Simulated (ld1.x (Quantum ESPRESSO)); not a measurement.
## How hard is this thorium (Th) TM potential?

ld1.x (Quantum ESPRESSO) 7.5 input, shortened:

```
&input
   title='Th', zed=90., rel=1, dft='PZ', iswitch=3,
   config='[Rn] 5f0 6d2 7s1 7p0'
 /
 &inputp
   pseudotype=2, tm=.true., lloc=2,
   nlcc=.true., rcore=1.00
 /
4
7S  1  0   1.00   0.00  3.45  3.45  0.0
7P  2  1   0.00   0.00  3.75  3.75  0.0
5F  4  3   0.00   0.00  1.50  1.50  0.0
6D  3  2   2.00   0.00  2.45  2.45  0.0
 &test
   configts(1)='5f0 6d2 7s1 7p0'
 /
```

The pseudo-atom Hamiltonian at the reference potential is diagonalised in spherical Bessel functions j_l(qr) that vanish at 20 bohr, with q² up to the cutoff. All-electron valence levels (Ry): 7s -0.7142, 7p -0.4151, 5f -0.7369, 6d -0.6493.

Task: How do the lowest levels (Ry) of each channel move with the cutoff, and are there ghosts?

Result:

```
cutoff (Ry)     s #1     s #2     p #1     p #2     f #1     d #1     d #2  Σ f·Δε (mRy)
          8  -0.7138  -0.6755  -0.4148  -0.1611  -0.0996  -0.6469  -0.1530           5.2
         10  -0.7141  -0.6764  -0.4148  -0.1643  -0.1009  -0.6483  -0.1534           2.2
         12  -0.7141  -0.6785  -0.4149  -0.1651  -0.1020  -0.6484  -0.1534           2.1
         18  -0.7142  -0.6845  -0.4151  -0.1682  -0.1054  -0.6492  -0.1535           0.4
         21  -0.7142  -0.6846  -0.4151  -0.1682  -0.1078  -0.6493  -0.1535           0.1
         25  -0.7142  -0.6846  -0.4151  -0.1682  -0.1151  -0.6493  -0.1535           0.0
        400  -0.7142  -0.6849  -0.4151  -0.1683  -0.7369  -0.6493  -0.1535           0.0
```

Result: ghost states, extra bound levels that the all-electron valence spectrum of the same l lacks: s at -9.3 eV, p at -2.29 eV (a true bound ghost makes a file unfit for plane-wave use); 10 mRy is reached at 8 Ry and 1 mRy at 18 Ry.

The cutoffs count occupied waves only; the empty 5f level needs 90 Ry at the loose tolerance. 3 of 9 tests not solved or not reliable.

Run time: the run behind this took 4.3 s of wall time on one thread (processor not recorded).
